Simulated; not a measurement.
Consider the ligand exchange at the Si–S bond: `CO[SiH](N)S` + HCl → `CO[SiH](N)Cl` + H₂S.

Computed with an electronic-structure code on PBE0-D4/def2-TZVP structures; ΔE is electronic, products minus reactants. CCSD(T)/CBS is the MP2 limit (def2-TZVPP, def2-QZVPP) plus CCSD(T) − MP2 in def2-TZVPP, frozen cores. This one scheme is used for every species. DFT in def2-TZVPP. Each species was taken in one conformer, which may not be the lowest.

```json
{"species": "`CO[SiH](N)S`", "r2SCANh-D4 energy (Eh)": "-860.02430"}
{"species": "HCl", "r2SCANh-D4 energy (Eh)": "-460.78460"}
{"species": "`CO[SiH](N)Cl`", "r2SCANh-D4 energy (Eh)": "-921.45345"}
{"species": "H₂S", "r2SCANh-D4 energy (Eh)": "-399.37252"}
```

Problem. Work out ΔE.

Solution. ΔE = (-921.45345) + (-399.37252) − (-860.02430) − (-460.78460) = -0.01707 Eh = -44.8 kJ/mol. CCSD(T)/CBS gives -44.1 kJ/mol.

Largest T1 diagnostic among the species: 0.011.

From BLYP to BHLYP (50 % exact exchange), in def2-TZVPP and without D4, ΔE moves by −3.8 kJ/mol. Leaving LDA and LC-ωPBE aside and taking each functional with its dispersion term where it has one, the values, not all of them listed here, spread over 9.9 kJ/mol, from BHLYP-D4 to revPBE-D4. The D4 term adds +3.0 kJ/mol with B3LYP and +1.7 kJ/mol with PBE0; it sums over pairs of atoms, weighted by their polarisabilities, and B3LYP, whose exchange is more repulsive, gets the larger term.

B3LYP here is the variant with VWN-RPA as its local correlation; programs differ in this.

Wall times of runs on species here (2 to 12 atoms): revPBE-D4/def2-TZVPP single point (4 runs), 0.15 to 2.1 s each on 2 to 4 threads; LC-wPBE/def2-TZVPP single point, 1.2 s on 4 threads; PBE0-D4/def2-TZVP relaxation (4 runs), 0.6 to 87 s each on 2 to 4 threads; PBE0-D4/def2-TZVP vibrational analysis (4 runs), 1.5 s to 2.7 min each on 2 to 4 threads. They ran on AMD EPYC 9R45 or Arm Neoverse V1 (where recorded). Some hosts were shared with other jobs. The program was a development build.
